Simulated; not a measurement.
Computed with an electronic-structure code on PBE0-D4/def2-TZVP structures; ΔE is electronic, products minus reactants. CCSD(T)/CBS adds triple-zeta CCSD(T) − MP2 to the extrapolated MP2 energy (def2 sets, frozen cores). DFT in def2-TZVPP. B3LYP here is the variant with VWN-RPA as its local correlation; programs differ in this. Elements past krypton have def2 core potentials. For Sn outer-core shells are correlated without core-valence functions, which leaves a few kJ/mol of doubt a bond. Each species was taken in one conformer, which may not be the lowest.

`[SnH3][SnH3]` + `OCS` → `SC[O][SnH3]` + `[SnH4]`  (cleavage of the Sn–Sn bond)

`[SnH3][SnH3]`:

Cartesian coordinates in Å:
```
Sn 1.239 0.249 0.562
Sn -1.239 -0.250 -0.562
H 2.421 0.457 -0.654
H 1.194 1.667 1.512
H 1.719 -1.050 1.560
H -2.423 -0.438 0.654
H -1.199 -1.677 -1.498
H -1.712 1.042 -1.574
```

`OCS`:

Cartesian coordinates in Å:
```
O 0.262 0.442 -1.132
C -0.220 0.239 0.172
S 1.013 -0.589 1.178
H -0.439 0.850 -1.650
H -0.409 1.185 0.695
H -1.143 -0.349 0.177
H 0.936 -1.778 0.560
```

`SC[O][SnH3]`:

```xyz
10

S     1.392   -1.385   -0.303
C    -0.415   -1.194   -0.498
O    -0.856    0.109   -0.562
Sn   -0.163    1.439    0.747
H     1.723   -0.854   -1.492
H    -0.719   -1.717   -1.408
H    -0.815   -1.745    0.365
H     1.289    2.112    0.170
H    -1.432    2.576    0.727
H    -0.004    0.659    2.254
```

`[SnH4]`:

```xyz
5

Sn    0.000    0.000    0.000
H     0.703    1.507   -0.370
H     0.628   -1.191   -1.044
H    -1.689    0.097   -0.200
H     0.358   -0.413    1.614
```

```json
{"level": "PBE-D4", "ΔE (eV)": "0.35"}
{"level": "PBE0-D4", "ΔE (eV)": "0.41"}
{"level": "ωB97M-V", "ΔE (eV)": "0.32"}
{"level": "PBE", "ΔE (eV)": "0.39"}
{"level": "B3LYP", "ΔE (eV)": "0.37"}
{"level": "MP2/def2-QZVPP", "ΔE (eV)": "0.36"}
{"level": "SCS-MP2/def2-QZVPP", "ΔE (eV)": "0.31"}
{"level": "HF/CBS(def2)", "ΔE (eV)": "0.34"}
```

Question: What does CCSD(T)/CBS give? (Estimate.)

Answer: the program gave: +0.36 eV. The listed levels differ from it by -0.01, 0.05, -0.04, 0.03, 0.01, 0.00, -0.05, -0.02 eV.

Largest T1 diagnostic among the species: 0.014.

From PBE to PBE0 (25 % exact exchange), in def2-TZVPP and without D4, ΔE moves by +0.05 eV. The D4 term adds −0.07 eV with B3LYP and −0.04 eV with PBE0; it sums over pairs of atoms, weighted by their polarisabilities, and B3LYP, whose exchange is more repulsive, gets the larger term.

CCSD(T)/CBS has its own doubt, a few kJ/mol and more with outer-core shells, so smaller differences from it don't rank the levels.

Wall times of runs on species here (5 to 10 atoms): PBE-D4/def2-TZVPP single point (4 runs), 0.71 to 2.5 s each on 2 to 4 threads; B97M-V/def2-TZVPP single point (3 runs), 2.1 to 3.3 s each on 2 threads; CCSD(T)/def2-QZVPP single point, 3.9 s on one NVIDIA H100 GPU, with 2 threads; MP2/def2-QZVPP single point (3 runs), 4.8 to 19 s each on 2 to 4 threads; PBE0-D4/def2-TZVP relaxation (4 runs), 2.6 to 28 s each on 2 to 4 threads; PBE0-D4/def2-TZVP vibrational analysis (3 runs), 22 to 39 s each on 2 threads. They ran on various AMD EPYC, Arm Neoverse and Intel Xeon processors. The hosts and some GPUs were shared with other jobs. The program was a development build.
